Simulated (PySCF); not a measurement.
**Substituent chemical shifts**

Parent skeleton `[GeH3:1][GeH2:2][GeH3:3]`; one hydrogen on atom 2 is replaced by X. Hydrogens on one atom are averaged.

Computed data (PySCF 2.14): GIAO PBE0/pcSseg-1 shieldings, PBE0-D3(BJ)/def2-SVP geometry. No relativistic terms, isolated molecule, one averaged value for each set of equivalent atoms, one conformer.

Referencing at the same level of theory: GeMe4 for ⁷³Ge; ¹H vs TMS.

Parent (X = H): Ge1/Ge3 -319.2, Ge2 -337.4, H(Ge1)/H(Ge3) 3.70, H(Ge2) 3.58 ppm. Effects are Δδ = δ(X) − δ(H), positive for deshielding.

Question: Order these by the shift of H(Ge2), most shielded first.
A. X = NHCH3
B. X = COOH
C. X = OCH3
D. X = CH=NH

Answer: B (+0.57 ppm), D (+0.77 ppm), A (+1.33 ppm), C (+1.94 ppm).

Question: Order these by the shift of Ge1/Ge3, most shielded first.
A. X = OCH3
B. X = NHCH3
C. X = CH=NH
D. X = COOH

Answer: C (-25.7 ppm), B (-16.4 ppm), A (-14.6 ppm), D (+5.6 ppm).

Run times: 5 timed runs behind this (PBE0/pcSseg-1 NMR shielding; inputs of 11 to 16 atoms) needed 22 s to 1.8 min of wall time each (median 68 s), on one thread of various AMD EPYC, Arm Neoverse and Intel Xeon processors. The hosts were shared with other jobs, which can slow a run.
